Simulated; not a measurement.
Exchange energies: the exact (Fock) value of the Kohn-Sham orbitals and density-functional approximations, in hartree. Species: Li [He] 2s1; Mo [Kr] 4d5 5s1. All-electron calculation, non-relativistic Kohn-Sham, PBE, spin-polarised, spherical densities, point nucleus. Program: a radial shooting solver on a logarithmic mesh with Libxc functionals. Every spin shell is full or empty, so the densities are truly spherical. Functionals are evaluated on that one density, not self-consistently.

functional        Li        Mo
exact       -1.77080  -119.804
LDA          -1.5315   -113.61
PBEsol       -1.6731   -116.96
RPBE         -1.7816   -119.60
OPTX         -1.7724   -121.09
AM05         -1.5857   -114.07
B86b         -1.7676   -119.87
EV93         -1.8576   -119.64
revTPSS      -1.7771   -118.80
SCAN         -1.7737   -120.10
r2SCAN       -1.7733   -119.76
MS2          -1.7819   -119.23

Cost: of two timed runs behind this, the shorter took 0.16 s of wall time and the longer 0.3 s, on one thread (processor not recorded).
